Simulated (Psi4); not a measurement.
The Psi4 input:
```
memory 2 GB

molecule mol {
2 4
O     1.292238   -0.536346    0.124384
S    -0.122331   -0.085726    0.462428
F    -0.980179   -0.706323   -0.735271
F    -0.164806    1.398706   -0.129337
H     1.924263   -0.569057   -0.612460
}

set {
  basis 6-31g
  reference uhf
}

energy('mp2')
print_variables()
```

Problem. What does this run give for the number of basis functions, nuclear repulsion energy, SCF-reference <S^2>, total energy, MP2 correlation energy?

Solution. 
The number of basis functions comes out as 42. The nuclear repulsion energy comes out as 200.6637 Eh and the SCF-reference <S^2> comes out as 3.809. The total energy is -670.6191 Eh. The MP2 correlation energy is -0.3858 Eh.

These values belong to the state on which the SCF converged, which isn't shown to be the lowest.
